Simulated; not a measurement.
Trial structure: HfFCl3, start shape: square planar, trans Cl/Cl, Cl/F.

```xyz
5

Hf     0.0874     0.0000     0.0000
F      2.3402     0.0000     0.0000
Cl     0.0874     2.6898     0.0000
Cl    -2.6024     0.0000     0.0000
Cl     0.0874    -2.6898     0.0000
```
Charge 0, spin multiplicity 1.

Task: What does the optimisation end at, by PBE/def2-TZVP with def2 ECPs, restricted?

Result: After 6 energy evaluations the energy has fallen by 57.4 kcal/mol and the intended bonds are there, in a shape that is square planar, trans Cl/Cl, Cl/F. The end point (C2v): first-order saddle, 133i cm⁻¹. The lowest imaginary mode moves mainly F2. The symmetry of the start probably held the run here.
Followed downhill from there, the structure relaxes by a further 50.6 kcal/mol and now the bonds are those of the previous point, in a shape that is tetrahedral (now against before: Cl–Hf 2.34 against 2.38/2.39 Å; sorted bond angles differing by up to 71°). The end point (C3v): minimum.

Final geometry:
```xyz
5

Hf     0.0511     0.0000    -0.0729
F      1.4132     0.0000    -1.3930
Cl     0.2819     1.9163     1.2444
Cl    -2.0281     0.0000    -1.1394
Cl     0.2819    -1.9163     1.2444
```

Spin–orbit coupling is left out, which matters for heavy atoms. Bonds are judged by distance (1.2 times the sum of covalent radii, 1.32 for bridging hydrogen, 1.5 where pieces are held stiffly; atoms across a flat four-ring of two O, N, S or halogen bridges, and doubly bridged s-block atoms, are not joined).
